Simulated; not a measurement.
C2H6AlFO: which of these isomers lies lowest?

2 of its isomers, all singlets with charge 0: A = `C[CH2][Al]([OH])[F]`; B = `C[O][Al]([CH3])[F]`.

Shapes, held fixed at every level: PBE0-D4/def2-TZVP. Flexible molecules stand in one conformer, not always the lowest. Programs: an electronic-structure code.

A:

```xyz
11

C    -0.8997    0.1867   -1.2208
C    -0.5583    0.7115    0.1739
Al    0.8638   -0.2284    1.1006
O     1.6565   -1.5324    0.3752
F     1.3276    0.2315    2.6204
H    -1.2186   -0.8577   -1.1925
H    -1.7064    0.7635   -1.6823
H    -0.0389    0.2328   -1.8916
H    -1.4442    0.6909    0.8206
H    -0.2784    1.7713    0.1284
H     2.3621   -2.0266    0.7888
```

B:

```xyz
11

C    -1.8980    1.1846   -0.2613
O    -0.9453    0.1939   -0.0039
Al    0.7266    0.0701   -0.0637
C     1.6333   -1.5689    0.3997
F     1.5857    1.4026   -0.5348
H    -2.5853    0.8491   -1.0448
H    -2.4871    1.3815    0.6404
H    -1.4445    2.1281   -0.5859
H     2.2105   -1.9482   -0.4482
H     2.3418   -1.4064    1.2166
H     0.9278   -2.3431    0.7064
```

Electronic energies in kJ/mol, without zero-point or thermal terms.

```
                level                   kind  B − A
   PBE0-D4/def2-TZVPP          global hybrid  +40.8
r2SCAN0-D4/def2-TZVPP          global hybrid  +39.8
    B2PLYP/def2-TZVPP          double hybrid  +37.5
         MP2/def2-SVP    perturbation theory  +39.7
       MP2/def2-TZVPP    perturbation theory  +46.6
        CCSD/def2-SVP  coupled cluster or CI  +33.7
   CCSD(T)/def2-TZVPP  coupled cluster or CI  +41.5
 CCSD(T)/CBS estimate  coupled cluster or CI  +43.9
```

The highest level, CCSD(T)/CBS estimate, puts A lowest of these. All levels agree on that. The B − A difference spans +33.7 to +46.6 kJ/mol over the levels. The CBS estimate extrapolates MP2 from def2-TZVPP and def2-QZVPP and adds CCSD(T) − MP2 in the triple-zeta set, cores frozen.

Run times: 12 of the runs behind this (inputs of 11 atoms) took 1.9 s to 1.9 min of wall time each (median 3.7 s), on 4 threads of Arm Neoverse V2. Among them: PBE0-D4/def2-TZVPP single point (2 runs), 1.9 to 2 s each; r2SCAN0-D4/def2-TZVPP single point (2 runs), 3.3 to 3.7 s each; CCSD(T)/def2-SVP single point (2 runs), 3.4 to 3.7 s each; PBE0-D4/def2-TZVP vibrational analysis (2 runs), 1.7 to 1.8 min each; CCSD(T)/def2-TZVPP single point (2 runs), 1.8 to 1.9 min each. The times give a sense of scale, and aren't a controlled comparison. The hosts were shared, and the program was a development build.
